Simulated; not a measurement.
The numbers below are computed, except where a source is named.
Q: All-electron atom: the neptunium ion Np2+ in [Rn] 5f5 (the NIST ground configuration). Code: a radial shooting solver on a logarithmic mesh with Libxc functionals. Model: scalar-relativistic Kohn-Sham, BLYP, spin-unpolarised, spherical densities, finite nucleus; Fermi nuclear charge, rms radius 5.7436 fm. Some entries of the table are withheld. Estimate them.

orbital,occ.,eigenvalue (hartree),<r> (bohr),<1/r> (bohr^-1)
1s,2,-4374.772,0.01344,125.0
2s,2,-821.7782,0.05640,29.47
2p,6,-680.7466,0.05269,24.49
3s,2,-208.5012,0.1455,(1)
3p,6,-169.4336,0.1500,(2)
3d,10,-135.9727,0.1365,8.765
4s,2,-53.73369,0.3148,4.742
4p,6,-40.97028,0.3394,4.163
4d,10,-28.27845,0.3520,3.760
4f,14,-14.89476,(3),3.418
5s,2,-12.27470,0.6531,2.147
5p,6,-8.30470,0.7360,1.849
5d,10,-4.17011,0.8640,1.533
6s,2,-2.20707,1.450,0.9085
6p,6,-1.27823,1.802,0.7151
5f,5,-0.52120,1.463,(4)

A: 
(1) 3s <1/r> (bohr^-1): 10.86
(2) 3p <1/r> (bohr^-1): 9.458
(3) 4f <r> (bohr): 0.3474
(4) 5f <1/r> (bohr^-1): 0.9289

The calculation behind this needed 0.17 s (wall time) on one thread (processor not recorded).
